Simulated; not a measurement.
Valence configurations of Cf II (all share [Rn]). Method: scalar-relativistic Kohn-Sham, PBE, spin-unpolarised, spherical densities, finite nucleus; Fermi nuclear charge, rms radius 5.84 fm (estimated from 0.836 A^(1/3) + 0.57 fm); computed with a radial shooting solver on a logarithmic mesh with Libxc functionals. Energies are relative to 5f10 7s1; eigenvalues in eV.

valence           E (eV)    e(5f)   e(6d)   e(7p)    e(7s)
5f10 7s1           0.000  -10.708       -       -   -9.333
5f9.5 6d0.5 7s1    2.509  -12.793  -7.104       -   -9.771
5f10 6d1           2.948   -9.748  -5.874       -        -
5f9.5 6d0.5 7p1    6.999  -14.426  -8.323  -6.192        -
5f10 7p1           4.277  -12.379       -  -6.007        -
5f9.5 7s1 7p0.5    3.486  -14.244       -  -5.944  -10.560
5f9 7s2            3.433  -16.260       -       -  -10.770
5f8.5 6d1.5 7p1   14.631  -18.624  -9.544  -6.491        -
5f11               0.326   -6.010       -       -        -
5f10 6d0.5 7p0.5   3.528  -11.026  -6.763  -5.437        -

NIST lists [Rn] 5f10 7s1 as the ground configuration; this level of theory agrees among the configurations tried. The energies are those of spherical spin-averaged densities, not of single terms.

Run times: 10 timed runs behind this needed 0.19 to 0.22 s of wall time each (median 0.21 s), on one thread (processor not recorded).
